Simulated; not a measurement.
Ionisation ladder of chromium, from Cr I to Cr X. Each ion is in the ground configuration listed by NIST, and IE = E(next ion) - E(this ion). Method: non-relativistic Kohn-Sham, PBEsol, spin-polarised, spherical densities, point nucleus; open shells are filled with parallel spins first; computed with a radial shooting solver on a logarithmic mesh with Libxc functionals.

species  configuration  E (hartree)  IE, Delta-SCF (eV)  -e(HOMO) (eV)     HOMO  <r> HOMO (bohr)  IE, NIST (eV)       kind  error (eV)
Cr I      [Ar] 3d5 4s1  -1043.17514               7.255          3.830    3d up             1.46          6.767       exp.      +0.488
Cr II         [Ar] 3d5  -1042.90854              17.345         10.978    3d up             1.37         16.486       exp.      +0.858
Cr III        [Ar] 3d4  -1042.27113              32.227         24.286    3d up             1.20          30.96       exp.      +1.268
Cr IV         [Ar] 3d3  -1041.08682              49.788         40.609    3d up             1.09          49.16  semi-emp.      +0.628
Cr V          [Ar] 3d2  -1039.25715              69.544         59.330    3d up             1.01          69.46  semi-emp.      +0.084
Cr VI         [Ar] 3d1  -1036.70145              91.187         80.072    3d up            0.948         90.635       exp.      +0.552
Cr VII            [Ar]  -1033.35040              160.17         148.26       3p            0.874          160.3  semi-emp.        -0.1
Cr VIII   [Ne] 3s2 3p5  -1027.46435              184.34         172.17  3p down            0.853          184.8  semi-emp.        -0.4
Cr IX     [Ne] 3s2 3p4  -1020.69009              208.77         196.55  3p down            0.834          209.5  semi-emp.        -0.7
Cr X      [Ne] 3s2 3p3  -1013.01801              242.27         228.86    3p up            0.810          244.5  semi-emp.        -2.2

Reference values: NIST Atomic Spectra Database (exp. = measured, semi-emp. = semi-empirical, theory = theoretical value adopted there). The ionisation energy per charge of the ion left behind rises most, in proportion, at Cr VII ([Ar]), from 15.198 to 22.881 eV. Against the entries that are not theoretical the mean signed error is +1.7 % and the largest +7.2 %. Open shells are spherical and high-spin; term and fine-structure splittings are not resolved.

Timing: 11 timed runs behind this took 0.07 to 2.5 s of wall time each (median 0.09 s), on one thread (processor not recorded).
